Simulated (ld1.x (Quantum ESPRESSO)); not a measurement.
# PBE ultrasoft dataset for ruthenium, fully relativistic all-electron reference.

ld1.x (Quantum ESPRESSO) 7.5 input, shortened:

```
&input
   title='Ru', zed=44., rel=2, dft='PBE', iswitch=3,
   config='[Kr] 4d7 5s1 5p0', rel_dist='average'
 /
 &inputp
   pseudotype=3, tm=.true., lloc=-1, rcloc=1.70,
   nlcc=.true., rcore=1.85,
   which_augfun='PSQ', rmatch_augfun=1.45
 /
6
5S  1  0   1.00   0.00  2.65  2.80  0.0
5S  1  0   0.00   4.05  2.65  2.80  0.0
4P  2  1   6.00   0.00  1.50  1.75  0.0
5P  3  1   0.00   0.00  1.50  1.75  0.0
4D  3  2   7.00   0.00  2.10  2.25  0.0
4D  3  2   0.00   0.40  2.10  2.25  0.0
 &test
   configts(1)='4p6 4d7 5s1 5p0'
 /
```

Open shells are filled in proportion to 2j + 1 (rel_dist='average').

All-electron outer shells of the reference configuration (PBE, scalar-relativistic, ld1.x):

```tsv
shell	level (eV)	outermost node (bohr)	outermost maximum (bohr)
3d	-273.12	–	0.30
4s	-76.37	0.48	0.92
4p	-46.42	0.49	0.98
4d	-5.20	0.48	1.21
5s	-4.24	1.24	2.73
5p	-0.91	1.41	3.97
```

Question: Does this generation succeed?

Answer: No. ld1.x (Quantum ESPRESSO) 7.5 stopped with "chargeps: negative rho": the spherical valence density built from the smooth waves and the augmentation charge turned negative at some radius.

The calculation behind this lasted 0.18 s of wall time on one thread (processor not recorded).
